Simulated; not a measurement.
C2H7FSSi can be A, `C[SiH](F)CS`, or B, `C[SiH2]C(F)S`.

Calculated with an electronic-structure code (gas phase, PBE0-D4/def2-TZVP geometries, no zero-point term in ΔE). CCSD(T)/CBS is the MP2 limit (def2-TZVPP, def2-QZVPP) plus CCSD(T) − MP2 in def2-TZVPP, frozen cores. Functionals use def2-TZVPP. One conformer a species, not always the lowest.

A:

```xyz
12

C     0.571   -1.096    1.183
Si    0.057    0.578    0.587
F    -1.462    0.854    1.038
C     0.098    0.718   -1.276
S    -1.063   -0.433   -2.064
H     0.432   -1.183    2.263
H     1.629   -1.269    0.964
H    -0.012   -1.877    0.690
H     0.881    1.658    1.194
H    -0.080    1.740   -1.619
H     1.089    0.426   -1.634
H    -2.139   -0.115   -1.325
```

B:

```xyz
12

C    -0.722   -0.958   -1.074
Si    0.506    0.397   -0.704
C     0.751    0.594    1.174
F     1.387   -0.540    1.677
S    -0.757    0.960    2.066
H    -0.443   -1.879   -0.556
H    -1.737   -0.684   -0.780
H    -0.734   -1.165   -2.146
H     1.833    0.068   -1.289
H     0.054    1.712   -1.229
H     1.400    1.451    1.387
H    -1.541    0.044    1.473
```

(1) Which is lower in electronic energy at CCSD(T)/CBS, and by how much? (Estimate.)

(2) Give E(B) − E(A) in kJ/mol with CCSD(T)/def2-TZVPP, HF/def2-TZVPP, CCSD/def2-TZVPP, MP2/def2-TZVPP, ωB97M-V, PBE-D4, r2SCAN-D4. (An estimate is asked.)

Largest T1 diagnostic: 0.012.

Answers

(1) The program gave: A, by 241.0 kJ/mol.

(2) The program gave: CCSD(T)/def2-TZVPP 237.3, HF/def2-TZVPP 246.7, CCSD/def2-TZVPP 240.5, MP2/def2-TZVPP 247.8, ωB97M-V 234.3, PBE-D4 217.0, r2SCAN-D4 232.2. None reverses the order clearly.

From PBE to PBE0 (25 % exact exchange), in def2-TZVPP and without D4, E(B) − E(A) moves by +11.3 kJ/mol.

Wall times of runs on species here (12 atoms): PBE-D4/def2-TZVPP single point (2 runs), 1.7 to 3.2 s each; r2SCAN-D4/def2-TZVPP single point (2 runs), 2.9 to 6.5 s each; wB97M-V/def2-TZVPP single point (2 runs), 7 to 15 s each; PBE0-D4/def2-TZVP relaxation (2 runs), 15 to 38 s each; MP2/def2-QZVPP single point (2 runs), 17 to 39 s each; PBE0-D4/def2-TZVP vibrational analysis, 3.7 min. They ran on 4 threads of Arm Neoverse V1 or Intel Xeon Platinum 8559C (where recorded). Some hosts were shared with other jobs. The program was a development build.
